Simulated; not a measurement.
Values are calculated unless marked as measured or tabulated.
Task: Coulomb parameter of the 5d shell of the iridium ion Ir3+ in the model configuration [Xe] 4f14 5d4.5 6s1.5, as a second difference U = [E(n + 0.5) + E(n - 0.5) - 2 E(n)] / (0.5)^2 with all orbitals relaxed. "Bare": the charge of the atom changes with n. "Screened": the 6s shell takes up the change at fixed total charge, which measures U(5d,5d) + U(6s,6s) - 2 U(5d,6s). Level of theory: scalar-relativistic Kohn-Sham, PBEsol, spin-unpolarised, spherical densities, finite nucleus; Fermi nuclear charge, rms radius 5.4032 fm (a radial shooting solver on a logarithmic mesh with Libxc functionals). Estimate both.

Result: U(bare) = 13.430 eV, U(screened by 6s) = 1.257 eV, against the Slater integral F0(5d,5d) = 16.413 eV with frozen orbitals.

Time and hardware: 5 timed runs behind this needed 0.15 to 0.16 s of wall time each (median 0.16 s), on one thread (processor not recorded).
